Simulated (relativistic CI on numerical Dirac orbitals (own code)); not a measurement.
Level scheme of Ac82+

Computed by Dirac-Coulomb-Breit CI, KLI orbitals optimised for each configuration, a model potential for QED, unscaled Slater integrals (own radial code, finite nucleus).

Configurations in the expansion (outside the closed core 1s2): 2s2.2p3, 2s.2p4, 2p5, 2s2.2p2.3s, 2p4.3s, 2s2.2p2.3p, 2p4.3p, 2s2.2p2.3d, 2p4.3d, 2s.2p3.3s, 2s.2p3.3p, 2s.2p3.3d, 2s2.2p2.4s, 2s2.2p2.4p, 2s2.2p2.4d, 2s2.2p2.4f, 2s2.2p.3s2, 2s2.2p.3s.3p, 2s2.2p.3s.3d, 2s2.2p2.5s, 2s2.2p.3p2, 2s2.2p2.5p, 2s.2p3.4s, 2s2.2p2.5d, 2s2.2p2.5f, 2s2.2p2.5g, 2s2.2p.3p.3d, 2s.2p3.4p, 2s.2p3.4d, 2s.2p3.4f, 2s.2p2.3s2, 2s2.2p.3d2, 2s.2p2.3s.3p, 2s.2p2.3s.3d, 2s.2p2.3p2, 2s.2p2.3p.3d. Levels of other configurations are missing.

The lowest level is 2s2.2p3 2P°_3/2, with 49 % of that term; Hund's rules for 2s2.2p3 give 4S° with J = 3/2, of which the calculation keeps J, while another term leads.

| No. | Configuration | Term | J | E (Ry) | % | Next component (%) | Lifetime (s) | jj configuration (%) |
| --- | --- | --- | --- | --- | --- | --- | --- | --- |
| 1 | 2s2.2p3 | 2P° | 3/2 | 0.00 | 49 | 28 2D° |  | 2p3/2 (100) |
| 2 | 2s2.2p3 | 4S° | 3/2 | 246.27 | 56 | 44 2D° | 3.03e-12 | 2p1/2 2p3/2^2 (100) |
| 3 | 2s2.2p3 | 2D° | 5/2 | 247.88 | 100 |  | 1.70e-11 | 2p1/2 2p3/2^2 (100) |
| 4 | 2s2.2p3 | 2P° | 1/2 | 253.28 | 100 |  | 5.65e-12 | 2p1/2 2p3/2^2 (100) |
| 5 | 2s.2p4 | 4P | 5/2 | 281.11 | 68 | 32 2D | 5.01e-14 | 2s 2p3/2^2 (100) |
| 6 | 2s.2p4 | 2S | 1/2 | 291.41 | 66 | 24 4P | 1.46e-14 | 2s 2p3/2^2 (100) |
| 7 | 2s.2p4 | 2P | 3/2 | 291.51 | 54 | 34 2D | 7.65e-15 | 2s 2p3/2^2 (100) |
| 8 | 2s2.2p3 | 2P° | 3/2 | 500.44 | 50 | 28 2D° | 9.67e-13 | 2p3/2^3 (99) |
| 9 | 2s.2p4 | 4P | 3/2 | 530.31 | 87 | 9 2D | 1.55e-14 | 2s 2p1/2 2p3/2^3 (100) |
| 10 | 2s.2p4 | 2D | 5/2 | 533.54 | 68 | 32 4P | 1.56e-14 | 2s 2p1/2 2p3/2^3 (100) |
| 11 | 2s.2p4 | 2P | 1/2 | 540.45 | 66 | 34 4P | 6.38e-15 | 2s 2p1/2 2p3/2^3 (100) |
| 12 | 2s.2p4 | 2D | 3/2 | 540.80 | 57 | 42 2P | 6.45e-15 | 2s 2p1/2 2p3/2^3 (100) |
| 13 | 2p5 | 2P° | 3/2 | 579.27 | 99 |  | 5.20e-15 | 2p3/2^3 (99) |
| 14 | 2s.2p4 | 4P | 1/2 | 788.95 | 42 | 34 2S | 7.52e-15 | 2s 2p3/2^4 (100) |
| 15 | 2p5 | 2P° | 1/2 | 828.61 | 100 |  | 3.86e-15 | 2p1/2 2p3/2^4 (100) |
| 16 | 2s2.2p2.3s | 4P | 1/2 | 930.97 | 45 | 32 2S | 1.64e-15 | 2p1/2^2 3s (100) |
| 17 | 2s2.2p2.3p | 2P° | 1/2 | 941.54 | 47 | 38 4D° | 1.12e-13 | 2p1/2^2 3p1/2 (100) |
| 18 | 2s2.2p2.3p | 2P° | 3/2 | 1015.43 | 36 | 19 4D° | 6.69e-14 | 2p1/2^2 3p3/2 (100) |
| 19 | 2s2.2p2.3d | 2D | 3/2 | 1023.50 | 44 | 32 4F | 1.78e-15 | 2p1/2^2 3d3/2 (100) |
| 20 | 2s2.2p2.3d | 2D | 5/2 | 1041.89 | 37 | 18 4D | 3.13e-16 | 2p1/2^2 3d5/2 (100) |
| 21 | 2s2.2p2.3s | 4P | 3/2 | 1179.23 | 88 | 10 2P | 2.68e-15 | 2p1/2 2p3/2 3s (100) |
| 22 | 2s2.2p2.3s | 2P | 1/2 | 1180.21 | 67 | 33 4P | 1.21e-15 | 2p1/2 2p3/2 3s (100) |
| 23 | 2s2.2p2.3s | 2D | 5/2 | 1180.61 | 66 | 34 4P | 2.38e-15 | 2p1/2 2p3/2 3s (100) |
| 24 | 2s2.2p2.3s | 2D | 3/2 | 1181.32 | 64 | 35 2P | 1.27e-15 | 2p1/2 2p3/2 3s (100) |
| 25 | 2s2.2p2.3p | 4P° | 1/2 | 1189.58 | 49 | 28 4D° | 1.76e-13 | 2p1/2 2p3/2 3p1/2 (100) |
| 26 | 2s2.2p2.3p | 4D° | 3/2 | 1190.00 | 54 | 23 2D° | 1.50e-13 | 2p1/2 2p3/2 3p1/2 (100) |
| 27 | 2s2.2p2.3p | 2F° | 5/2 | 1190.87 | 51 | 30 2D° | 1.20e-13 | 2p1/2 2p3/2 3p1/2 (100) |
| 28 | 2s2.2p2.3p | 2P° | 3/2 | 1195.54 | 43 | 25 2D° | 7.69e-14 | 2p1/2 2p3/2 3p1/2 (99) |
| 29 | 2s.2p3.3s | 4P° | 5/2 | 1210.31 | 49 | 24 6S° | 3.25e-15 | 2s 2p3/2 3s (100) |
| 30 | 2s.2p3.3s | 2P° | 3/2 | 1213.19 | 36 | 24 4S° | 1.40e-15 | 2s 2p3/2 3s (99) |
| 31 | 2s.2p3.3s | 2P° | 1/2 | 1219.61 | 43 | 29 4D° | 1.24e-15 | 2s 2p3/2 3s (100) |
| 32 | 2s.2p3.3s | 2P° | 3/2 | 1220.63 | 40 | 22 4S° | 2.57e-15 | 2s 2p3/2 3s (100) |
| 33 | 2s.2p3.3p | 2D | 5/2 | 1221.73 | 27 | 22 4P | 8.44e-16 | 2s 2p3/2 3p1/2 (100) |
| 34 | 2s.2p3.3p | 4P | 3/2 | 1221.80 | 30 | 19 6P | 2.16e-15 | 2s 2p3/2 3p1/2 (100) |
| 35 | 2s.2p3.3p | 2P | 1/2 | 1230.16 | 37 | 29 4P | 7.84e-16 | 2s 2p3/2 3p1/2 (100) |
| 36 | 2s.2p3.3p | 2D | 3/2 | 1230.24 | 36 | 20 4F | 1.19e-15 | 2s 2p3/2 3p1/2 (100) |
| 37 | 2s2.2p2.3p | 4D° | 5/2 | 1262.66 | 52 | 35 4P° | 6.43e-14 | 2p1/2 2p3/2 3p3/2 (100) |
| 38 | 2s2.2p2.3p | 2P° | 1/2 | 1263.01 | 37 | 30 4P° | 5.73e-14 | 2p1/2 2p3/2 3p3/2 (100) |
| 39 | 2s2.2p2.3p | 2D° | 3/2 | 1263.39 | 53 | 27 2P° | 5.58e-14 | 2p1/2 2p3/2 3p3/2 (100) |
| 40 | 2s2.2p2.3p | 2F° | 7/2 | 1263.75 | 66 | 34 4D° | 5.64e-14 | 2p1/2 2p3/2 3p3/2 (100) |
| 41 | 2s2.2p2.3p | 4S° | 3/2 | 1265.94 | 34 | 28 2D° | 7.09e-14 | 2p1/2 2p3/2 3p3/2 (100) |
| 42 | 2s2.2p2.3p | 2D° | 5/2 | 1266.58 | 67 | 15 2F° | 5.73e-14 | 2p1/2 2p3/2 3p3/2 (100) |
| 43 | 2s2.2p2.3p | 2P° | 1/2 | 1268.91 | 87 | 8 4D° | 4.12e-14 | 2p1/2 2p3/2 3p3/2 (100) |
| 44 | 2s2.2p2.3d | 4F | 5/2 | 1272.14 | 51 | 39 2F | 2.42e-15 | 2p1/2 2p3/2 3d3/2 (100) |
| 45 | 2s2.2p2.3d | 4F | 3/2 | 1272.15 | 43 | 26 2P | 8.39e-16 | 2p1/2 2p3/2 3d3/2 (100) |
| 46 | 2s2.2p2.3d | 4D | 1/2 | 1272.87 | 78 | 16 2P | 1.48e-15 | 2p1/2 2p3/2 3d3/2 (100) |
| 47 | 2s2.2p2.3d | 2G | 7/2 | 1273.38 | 57 | 25 2F | 7.88e-15 | 2p1/2 2p3/2 3d3/2 (100) |
| 48 | 2s2.2p2.3d | 2D | 5/2 | 1274.72 | 38 | 32 2F | 2.29e-16 | 2p1/2 2p3/2 3d3/2 (99) |
| 49 | 2s2.2p2.3d | 2D | 3/2 | 1275.15 | 47 | 24 2P | 2.26e-16 | 2p1/2 2p3/2 3d3/2 (100) |
| 50 | 2s2.2p2.3d | 2P | 1/2 | 1276.13 | 40 | 30 4P | 2.15e-16 | 2p1/2 2p3/2 3d3/2 (100) |
| 51 | 2s2.2p2.3d | 4D | 7/2 | 1288.86 | 45 | 36 4F | 2.15e-14 | 2p1/2 2p3/2 3d5/2 (96) |
| 52 | 2s2.2p2.3d | 2G | 9/2 | 1290.37 | 66 | 34 4F | 1.60e-12 | 2p1/2 2p3/2 3d5/2 (100) |
| 53 | 2s2.2p2.3d | 2P | 3/2 | 1290.58 | 43 | 23 4P | 4.27e-16 | 2p1/2 2p3/2 3d5/2 (98) |
| 54 | 2s2.2p2.3d | 2F | 5/2 | 1290.81 | 44 | 18 4P | 3.40e-16 | 2p1/2 2p3/2 3d5/2 (100) |
| 55 | 2s2.2p2.3d | 2D | 5/2 | 1292.02 | 53 | 30 4P | 2.18e-16 | 2p1/2 2p3/2 3d5/2 (97) |
| 56 | 2s2.2p2.3d | 2F | 7/2 | 1292.67 | 67 | 15 4F | 2.04e-16 | 2p1/2 2p3/2 3d5/2 (94) |
| 57 | 2s2.2p2.3d | 2D | 3/2 | 1293.54 | 55 | 25 2P | 2.99e-16 | 2p1/2 2p3/2 3d5/2 (94) |
| 58 | 2s2.2p2.3d | 2P | 1/2 | 1293.97 | 55 | 38 2S | 2.80e-16 | 2p1/2 2p3/2 3d5/2 (99) |
| 59 | 2s.2p3.3p | 4D | 7/2 | 1294.15 | 46 | 22 6P | 3.55e-15 | 2s 2p3/2 3p3/2 (90) |
| 60 | 2s.2p3.3p | 2P | 3/2 | 1295.07 | 30 | 27 4P | 1.24e-15 | 2s 2p3/2 3p3/2 (93) |
| 61 | 2s.2p3.3p | 4P | 5/2 | 1296.76 | 37 | 29 2D | 1.48e-15 | 2s 2p3/2 3p3/2 (97) |
| 62 | 2s.2p3.3p | 2P | 1/2 | 1297.15 | 41 | 26 4P | 9.95e-16 | 2s 2p3/2 3p3/2 (100) |
| 63 | 2s.2p3.3d | 4D° | 5/2 | 1303.16 | 30 | 19 4F° | 2.70e-15 | 2s 2p3/2 3d3/2 (100) |
| 64 | 2s.2p3.3p | 2D | 5/2 | 1303.17 | 34 | 29 4P | 1.77e-15 | 2s 2p3/2 3p3/2 (99) |
| 65 | 2s.2p3.3d | 4D° | 3/2 | 1303.74 | 30 | 21 6D° | 1.33e-15 | 2s 2p3/2 3d3/2 (100) |
| 66 | 2s.2p3.3d | 2F° | 7/2 | 1303.91 | 27 | 22 4F° | 7.60e-15 | 2s 2p3/2 3d3/2 (99) |
| 67 | 2s.2p3.3d | 4P° | 1/2 | 1304.32 | 47 | 24 6D° | 2.84e-15 | 2s 2p3/2 3d3/2 (100) |
| 68 | 2s.2p3.3p | 2P | 3/2 | 1304.94 | 38 | 23 2D | 2.01e-15 | 2s 2p3/2 3p3/2 (99) |
| 69 | 2s.2p3.3p | 4P | 1/2 | 1305.37 | 37 | 30 2P | 7.08e-15 | 2s 2p3/2 3p3/2 (99) |
| 70 | 2s.2p3.3d | 2D° | 3/2 | 1311.81 | 40 | 22 4F° | 1.86e-15 | 2s 2p3/2 3d3/2 (98) |

Energies count from the lowest computed level; ° marks odd parity; lifetimes are radiative, by E1, M1, E2, M2 decay to levels of this space only. Filled j subshells are mostly left out of the jj labels.

The mean weight of the leading LS term, summed over parents, in these 70 levels is 52 %, and that of the leading jj configuration (from the same eigenvectors) 99 %, so jj coupling describes them better and the LS labels are nominal.

At this charge energies of transitions that change n are usually good to better than 1 %, and those within a shell (Δn = 0) to a few per cent.

LS names give the leading component of a level, which can be under half, so a name can repeat, a term be missing and a line seem to break the LS rules.

Cost: the run behind this took 4.1 s on one thread (processor not recorded).
